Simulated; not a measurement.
Gas-phase reaction R1 + R2 → 2 P1, each structure at its B3LYP-D3(BJ)/def2-SVP stationary point, reached from a drawn start (curvature not checked).
P1: C3H10OSi (SMILES C[Si](C)(C)O), charge 0, multiplicity 1.
R1, H2O (SMILES O) (charge 0, multiplicity 1):
```xyz
3

O      0.0000     0.0000     0.4008
H      0.0000     0.7570    -0.2004
H      0.0000    -0.7570    -0.2004
```
R2: C6H18OSi2 (SMILES C[Si](C)(C)O[Si](C)(C)C), charge 0, multiplicity 1.

P less R. No zero-point or thermal terms. One arrangement of each flexible species, with no search for the lowest.

Correlated levels freeze the cores. CBS: X⁻³ extrapolation of the correlation energy, Hartree–Fock from the larger set.

Run with an electronic-structure code (Gaussian basis) for Hartree–Fock, density functionals and correlated methods. All values are computed, each at the level named.

Task: What is the computed reaction energy (SVWN5/def2-TZVPP)?

Result: 3.8 kcal/mol

Task: Estimate the reaction energy that MP2/CBS(cc-pV(T+d)Z, cc-pV(Q+d)Z) returns for this input.

Result: 6.3 kcal/mol

Task: Predict the reaction energy from MP2/cc-pV(D+d)Z.

Result: 5.0 kcal/mol

The program is a quantum-chemistry and plane-wave code.
